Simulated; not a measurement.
Reactions of FH5O4Si2, SMILES `O[Si](O)(O)O[SiH2]F`.

Calculated with an electronic-structure code (gas phase, PBE0-D4/def2-TZVP geometries, no zero-point term in ΔE). CCSD(T)/CBS is the MP2 limit (def2-TZVPP, def2-QZVPP) plus CCSD(T) − MP2 in def2-TZVPP, frozen cores. This one scheme is used for every species. Functionals use def2-TZVPP. For Ga, Se outer-core shells are correlated without core-valence functions, which leaves a few kJ/mol of doubt a bond. Scalar relativity is left out up to krypton. One conformer a species, not always the lowest. Close contacts that the SMILES don't draw, and that count in the energies: Ga···O 2.20 Å in `O[Si](O)(O)[O][GaH2]`.

```tsv
reaction	CCSD(T)/CBS(def2) (kJ/mol)
`O[Si](O)(O)O[SiH2]F` + `C[O][AlH2]` → `O[Si](O)(O)[O][AlH2]` + `CO[SiH2]F`	-11
`O[Si](O)(O)O[SiH2]F` + `O[CH2][GaH2]` → `OC[SiH2]F` + `O[Si](O)(O)[O][GaH2]`	?
`O[Si](O)(O)O[SiH2]F` + H₂S → `O[Si](O)(O)S` + `O[SiH2]F`	72
`O[Si](O)(O)O[SiH2]F` + `CNC` → `CN(C)[Si](O)(O)O` + `O[SiH2]F`	68
`O[Si](O)(O)O[SiH2]F` + `C=C[SiH2]O` → `C=C[SiH2]O[SiH2]F` + `O[Si](O)(O)O`	-4
`O[Si](O)(O)O[SiH2]F` + `O[SiH2]S` → `O[SiH2]S[SiH2]F` + `O[Si](O)(O)O`	?
`O[Si](O)(O)O[SiH2]F` + `O[SiH3]` → `F[SiH2]O[SiH3]` + `O[Si](O)(O)O`	-3
`O[Si](O)(O)O[SiH2]F` + `CB(F)[SiH2]O` → `CB(F)[SiH2]F` + `O[SiH2]O[Si](O)(O)O`	-9
`O[Si](O)(O)O[SiH2]F` + `B[SiH2]O` → `B[SiH2]O[SiH2]F` + `O[Si](O)(O)O`	?
`O[Si](O)(O)O[SiH2]F` + H₂Se → `O[Si](O)(O)[SeH]` + `O[SiH2]F`	71
```

Q: Fill in the missing values. (Estimate.)

A: Computed: `O[Si](O)(O)O[SiH2]F` + `O[CH2][GaH2]` → `OC[SiH2]F` + `O[Si](O)(O)[O][GaH2]`: +14.2 kJ/mol; `O[Si](O)(O)O[SiH2]F` + `O[SiH2]S` → `O[SiH2]S[SiH2]F` + `O[Si](O)(O)O`: +58.1 kJ/mol; `O[Si](O)(O)O[SiH2]F` + `B[SiH2]O` → `B[SiH2]O[SiH2]F` + `O[Si](O)(O)O`: -5.0 kJ/mol.

Largest T1 diagnostic: 0.013, for `O[Si](O)(O)[O][GaH2]`.

Wall-clock times of runs on species here (3 to 16 atoms): PBE0-D4/def2-TZVPP single point (26 runs), 0.25 to 20 s each on 2 to 4 threads, plus one NVIDIA H100 GPU for 5 of the runs; PBE0-D4/def2-TZVP vibrational analysis (21 runs), 2.9 s to 6 min each on 2 to 4 threads, plus one NVIDIA H100 GPU for 3 of the runs. They ran on various AMD EPYC, Arm Neoverse and Intel Xeon processors (where recorded). Some hosts and some GPUs were shared with other jobs. The program was a development build.
